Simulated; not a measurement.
The multiplicity was assumed; other spin states weren't computed. def2 core potentials replace the inner electrons of Y.

B3LYP has the VWN-RPA correlation part, as in Gaussian. 

## CpY(cot) (charge 0, multiplicity 1)

Computed with B3LYP-D3(BJ)/def2-TZVP // r2SCAN-D4/def2-SVP.

- HOMO = -5.54 eV
- dipole moment = 1.21 D
- LUMO = -0.67 eV
- HOMO–LUMO gap = 4.87 eV
- vertical ionisation energy (Delta-SCF) = 7.20 eV
- charge on the central atom (Mulliken) = 1.06 e
- total energy = -541.8532 Ha

```xyz
27

Y     -0.0009    -0.0015     0.1258
C      1.2120    -0.0022     2.4593
H      2.3039    -0.0048     2.4766
C      0.3789     1.1504     2.4594
H      0.7189     2.1881     2.4768
C     -0.9747     0.7142     2.4612
H     -1.8565     1.3582     2.4804
C     -0.9782    -0.7079     2.4631
H     -1.8631    -1.3476     2.4841
C      0.3733    -1.1507     2.4613
H      0.7082    -2.1900     2.4807
C      1.8547     0.0011    -1.5943
H      2.9460     0.0018    -1.5100
C      1.3101     1.3131    -1.5934
H      2.0811     2.0853    -1.5081
C     -0.0027     1.8557    -1.5926
H     -0.0035     2.9469    -1.5070
C     -1.3148     1.3111    -1.5927
H     -2.0870     2.0820    -1.5073
C     -1.8574    -0.0018    -1.5938
H     -2.9487    -0.0027    -1.5090
C     -1.3128    -1.3138    -1.5948
H     -2.0839    -2.0860    -1.5109
C      0.0001    -1.8564    -1.5956
H      0.0010    -2.9477    -1.5121
C      1.3121    -1.3118    -1.5955
H      2.0843    -2.0829    -1.5116
```
Charge 0, spin multiplicity 1.
